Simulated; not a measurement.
Xe III, configuration [Kr] 4d10 5s2 5p4. Calculated with a radial shooting solver on a logarithmic mesh with Libxc functionals: scalar-relativistic Kohn-Sham, SCAN, spin-unpolarised, spherical densities, finite nucleus; meta-GGA in the generalised Kohn-Sham scheme; Fermi nuclear charge, rms radius 4.7859 fm.

Normalised radial functions P(r) = r R(r), r in bohr:

r,4s,5s
0.001228,0.0806,0.0314
0.001876,0.1145,0.0447
0.002866,0.1595,0.0622
0.00438,0.2147,0.0838
0.006693,0.2738,0.1068
0.01023,0.3181,0.1240
0.01563,0.3096,0.1206
0.02388,0.1922,0.0747
0.03649,-0.0730,-0.0290
0.05531,-0.4018,-0.1570
0.08452,-0.5094,-0.1970
0.1292,-0.0387,-0.0092
0.1974,0.6962,0.2729
0.3016,0.5065,0.1644
0.4608,-0.7970,-0.3487
0.7042,-1.3807,-0.3181
1.076,-0.6763,0.4744
1.644,-0.1141,0.8747
2.512,-0.0053,0.5107
3.809,0.0000,0.1127
5.82,0.0000,0.0063

4s: eigenvalue -223.82 eV, 3 radial nodes at r = 0.0331, 0.132, 0.362 bohr, <r> = 0.717 bohr, 90 % of the charge inside 1.03 bohr. 5s: eigenvalue -40.057 eV, 4 radial nodes at r = 0.0330, 0.131, 0.349, 0.852 bohr, <r> = 1.80 bohr, 90 % of the charge inside 2.59 bohr.

Timing: the calculation behind this needed 0.13 s (wall time) on one thread (processor not recorded).
